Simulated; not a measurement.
Reactions of C$_{2}$H$_{9}$GaSi, SMILES `C[SiH2][CH2][GaH2]`.

Program: an electronic-structure code. Geometries: PBE0-D4/def2-TZVP. ΔE: electronic, gas phase. CCSD(T)/CBS adds triple-zeta CCSD(T) − MP2 to the extrapolated MP2 energy (def2 sets, frozen cores). This one scheme is used for every species, atoms too. For atomizations the MP2-based limit and the directly extrapolated one differ by several kJ/mol either way, and by 10 to 25 for some Ge, Se and Sn compounds, so smaller differences from it don't rank the levels. Double bonds are as drawn, so ΔE can hold a change between cis and trans. Functionals use def2-TZVPP. No spin–orbit coupling; open shells (•) take unrestricted orbitals. Spin–orbit coupling would lower the free atoms: a little for C, Si; clearly for Ga. For Ga outer-core shells are correlated without core-valence functions, so the limit isn't a true one: a few kJ/mol of doubt a bond, and 10 to 20 or more in all where bonds break to atoms. Scalar relativity is left out up to krypton. One conformer a species, not always the lowest.

```
                                                                          reaction  B2PLYP (kcal/mol)  CCSD(T)/CBS(def2) (kcal/mol)
                     `C[SiH2][CH2][GaH2]` + `N=CO` → `O/C=[N]/[GaH2]` + `C[SiH2]C`              -10.6                          -8.1
                             `C[SiH2][CH2][GaH2]` + H₂ → `[SiH3][CH2][GaH2]` + CH₄               -7.4                          -5.7
                           `C[SiH2][CH2][GaH2]` + NH₃ → `N[SiH2][CH2][GaH2]` + CH₄              -13.5                         -12.5
                                   `C[SiH2][CH2][GaH2]` → `[CH3][GaH2]` + `C[SiH]`               56.7                          59.3
                 `C[SiH2][CH2][GaH2]` + `NB(O)F` → `C[SiH2]OB(N)F` + `[CH3][GaH2]`              -24.0                         -22.1
                                    `C[SiH2][CH2][GaH2]` → 2 C• + Ga• + 9 H• + Si•             1006.0                        1021.3
                   `C[SiH2][CH2][GaH2]` + `N=CF` → `C[SiH2]/N=C/F` + `[CH3][GaH2]`              -11.9                          -9.7
`C[SiH2][CH2][GaH2]` + `[NH2][Ga]([F])[F]` → `[F][Ga]([F])[NH][GaH2]` + `C[SiH2]C`              -16.3                         -15.0
                               `C[SiH2][CH2][GaH2]` + H₂S → `C[SiH2]CS` + `[GaH3]`               14.4                          15.8
```

Largest T1 diagnostic: 0.016, for `O/C=[N]/[GaH2]`.

Wall times of runs on species here (2 to 13 atoms): PBE0-D4/def2-TZVPP single point (20 runs), 0.05 to 7 s each on 2 to 4 threads, plus one NVIDIA H100 GPU for one of the runs; PBE0-D4/def2-TZVP relaxation (20 runs), 0.15 s to 2 min each on 2 to 4 threads, plus one NVIDIA H100 GPU for one of the runs; CCSD(T)/def2-TZVPP single point (20 runs), 0.1 s to 5.3 min each on 2 to 4 threads, plus one NVIDIA H100 GPU for one of the runs; PBE0-D4/def2-TZVP vibrational analysis (19 runs), 0.15 s to 3.8 min each on 2 to 4 threads. They ran on various AMD EPYC, Arm Neoverse and Intel Xeon processors (where recorded). Some hosts and some GPUs were shared, and the program was a development build.
